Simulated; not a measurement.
Molecule: N2O2 (charge 0, singlet). 
Structure (B3LYP-D3(BJ)/def2-TZVP minimum search):
```
N
O 1 1.1464
N 1 1.9797 2 101.09
O 3 1.1464 1 101.09 2 0.00
```

Basis-set convergence of Hartree-Fock and CCSD correlation energies (hartree) with the program. Cores are frozen in the correlated levels unless marked. No spin-orbit coupling. No relativistic terms.

The Hartree-Fock reference is unstable (checked in the largest basis), which strains HF and MP2. 

```json
[
 {"basis": "aug-cc-pVDZ", "functions": "92", "E(HF)": "-258.45006", "E(corr, CCSD)": "-0.75623"},
 {"basis": "aug-cc-pVTZ", "functions": "184", "E(HF)": "___", "E(corr, CCSD)": "___"}
]
```

Q: Fill in the missing entries.

A: 
- aug-cc-pVTZ, E(HF): -258.50616
- aug-cc-pVTZ, E(corr, CCSD): -0.89138
